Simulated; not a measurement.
Species: Fl. Configuration: [Rn] 5f14 6d10 7s2 7p2 (a chosen configuration; the ground configuration is not known).

All-electron calculation, non-relativistic Kohn-Sham, RPBE, spin-polarised, spherical densities, point nucleus; open shells are filled with parallel spins first (spin-orbit coupling, left out, can overturn this in heavy ions); relativity is left out, which matters for an element this heavy. Program: a radial shooting solver on a logarithmic mesh with Libxc functionals.

Energy parts (eV):
total: -1161857.71
kinetic: 1161672.01
electron-nucleus: -2752218.85
Hartree: 445503.33
exchange-correlation: -16814.21

Orbitals (lengths in bohr, moments of r in powers of bohr):
orbital  occ.  eigenvalue (eV)      <r>
1s up       1        -156801.6  0.01325
1s down     1        -156801.6  0.01325
2s up       1        -28418.02  0.05501
2s down     1        -28418.02  0.05501
2p up       3        -27685.23  0.04628
2p down     3        -27685.23  0.04628
3s up       1        -7709.288   0.1348
3s down     1        -7709.284   0.1348
3p up       3        -7333.806   0.1272
3p down     3        -7333.800   0.1272
3d up       5        -6632.157   0.1093
3d down     5        -6632.152   0.1093
4s up       1        -2202.462   0.2773
4s down     1        -2202.454   0.2773
4p up       3        -2016.335   0.2740
4p down     3        -2016.326   0.2740
4d up       5        -1666.238   0.2648
4d down     5        -1666.230   0.2648
4f up       7        -1172.232   0.2431
4f down     7        -1172.224   0.2431
5s up       1        -553.0977   0.5389
5s down     1        -553.0831   0.5389
5p up       3        -470.6590   0.5504
5p down     3        -470.6434   0.5504
5d up       5        -320.2903   0.5775
5d down     5        -320.2722   0.5775
5f up       7        -125.9954   0.6461
5f down     7        -125.9708   0.6460
6s up       1         -96.0554    1.112
6s down     1         -96.0179    1.112
6p up       3         -67.8499    1.196
6p down     3         -67.8107    1.196
6d up       5         -22.8380    1.490
6d down     5         -22.7019    1.481
7s up       1          -8.8573    2.913
7s down     1          -7.7471    2.896
7p up       2          -3.9529    3.656
7p down     0          -2.8033    3.774

The highest occupied level is 7p up at -3.953 eV. The electron density at the nucleus is 1.077e+06 e/bohr^3. Virial ratio -V/T = 2.00016. The density falls to 0.001 e/bohr^3 at r = 5.10 bohr. The spin density at the nucleus is -1.535 e/bohr^3 (1s -0.045, 2s 0.007, 3s 0.013, 4s 0.002, 5s 0.004, 6s 0.080, 7s -1.596). Spin moment in Bohr magnetons: 2.

Run time: the calculation behind this took 0.31 s of wall time on one thread (processor not recorded).
